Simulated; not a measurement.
Reactions of C2HBrCl2, SMILES `ClC=C(Cl)Br`.

Gas-phase electronic energies from the program, PBE0-D4/def2-TZVP geometries. CBS: MP2 limit from def2 TZ/QZ plus the TZ coupled-cluster correction, frozen cores. This one scheme is used for every species, atoms too. Double bonds are as drawn, so ΔE can hold a change between cis and trans. Functionals use def2-TZVPP. No spin–orbit coupling; open shells (•) take unrestricted orbitals. Spin–orbit coupling would lower the free atoms: a little for C, Cl; clearly for Br. Bonds to Br are less sure, by a few kJ/mol each and by 10 to 20 or more in all where they break to atoms, as the def2 sets lack core-valence functions. Scalar relativity is left out up to krypton.

```tsv
reaction	PBE0-D4 (kcal/mol)	ωB97M-V (kcal/mol)	B2PLYP (kcal/mol)	CCSD/CBS(def2) (kcal/mol)
`Cl/C=C(/Cl)Br` + CH₄ → `C/C(Cl)=C\Cl` + HBr	-9.6	-10.1	-9.1	-10.6
`Cl/C=C(/Cl)Br` + HCl → `ClC=C(Cl)Cl` + HBr	0.5	0.5	0.9	1.2
`Cl/C=C(/Cl)Br` → Br• + 2 C• + 2 Cl• + H•	496.3	485.6	475.5	469.0
`Cl/C=C(/Cl)Br` + H₂ → `C=C(Cl)Br` + HCl	-20.1	-21.1	-21.7	-22.8
`Cl/C=C(/Cl)Br` + H–F → `F/C=C(/Cl)Br` + HCl	5.5	4.1	4.8	6.5
```

(1) Give the CCSD(T)/CBS values in the same order. (Best estimate.)

Largest T1 diagnostic: 0.010, for `ClC=C(Cl)Cl`.

Results:

(1) The program gave: -9.7, 1.4, 484.6, -21.1, 7.4 kcal/mol.

Wall-clock times of runs on species here (2 to 9 atoms): PBE0-D4/def2-TZVPP single point (10 runs), 0.05 to 4.3 s each; PBE0-D4/def2-TZVP relaxation (10 runs), 0.15 to 38 s each. They ran on 2 to 4 threads of various AMD EPYC, Arm Neoverse and Intel Xeon processors (where recorded). Some hosts were shared, so the times are rough. The program was a development build.
